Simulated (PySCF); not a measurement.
## Finite-field polarisability of Sb⁺ (antimony, charge +1)

[Kr] 4d10 5s2 5p2, high-spin 3P determinant. Calculation: PySCF 2.14, in aug-cc-pVQZ-PP with ECP28MDF; scalar relativity through the core potential. Frozen: 4s2 4p6 4d10. Energy changes in a uniform field (μhartree):

```json
{"axis": "x", "F (au)": "0.0029", "HF": "-102.072", "MP2": "-101.165", "CCSD": "-101.028", "CCSD(T)": "-101.105"}
{"axis": "x", "F (au)": "0.0058", "HF": "-408.367", "MP2": "-404.745", "CCSD": "-404.187", "CCSD(T)": "-404.495"}
{"axis": "y", "F (au)": "0.0027", "HF": "-96.627", "MP2": "-95.852", "CCSD": "-95.870", "CCSD(T)": "-95.953"}
{"axis": "y", "F (au)": "0.0054", "HF": "-386.691", "MP2": "-383.591", "CCSD": "-383.657", "CCSD(T)": "-383.992"}
```

By symmetry the remaining axis equals y.

Problem. Derive α along x at CCSD(T) from the two fields.

Solution. With ΔE = −αF²/2 − γF⁴/24, α = −(16 ΔE(F) − ΔE(2F))/(6F²) = 24.04 bohr³.

Problem. And the mean polarisability at each level?

Solution. The components xx, yy, zz at CCSD(T) are 24.04, 26.32, 26.32, the third axis being equal by symmetry to one of the two computed. Means: HF 25.76, MP2 25.55, CCSD 25.54, CCSD(T) 25.56 bohr³.
